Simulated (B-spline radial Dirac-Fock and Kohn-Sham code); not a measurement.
**Scattering functions of Pd⁺**

System: palladium as Pd⁺, configuration 1s2 2s2 2p6 3s2 3p6 3d10 4s2 4p6 4d8 5s1 (not the ground configuration).

The computed values come from a B-spline atomic structure program: Dirac-Fock orbitals of the configuration average with a finite nucleus. f₀ is the Fourier transform of the spherical electron density, S the Waller-Hartree incoherent function, and s = sin θ/λ.

```
s (Å⁻¹)      f₀       S
      0  45.000   0.000
   0.05  44.280   0.907
    0.1  42.364   2.926
   0.15  39.770   5.104
    0.2  36.941   7.156
   0.25  34.146   9.071
    0.3  31.528  10.850
   0.35  29.160  12.513
    0.4  27.072  14.087
   0.45  25.262  15.589
    0.5  23.708  17.021
    0.6  21.222  19.628
    0.7  19.307  21.837
    0.8  17.705  23.667
    0.9  16.258  25.206
      1  14.889  26.546
    1.1  13.582  27.752
    1.2  12.348  28.857
    1.4  10.185  30.829
    1.6   8.504  32.521
    1.8   7.292  33.969
      2   6.451  35.204
    2.5   5.247  37.576
      3   4.464  39.256
    3.5   3.744  40.491
      4   3.085  41.403
      5   2.111  42.565
      6   1.575  43.220
```

f₀ starts at the number of electrons, 45, and has fallen to half at s ≈ 0.55 Å⁻¹. The sum of ⟨r²⟩ over the electrons is 40.40 bohr².
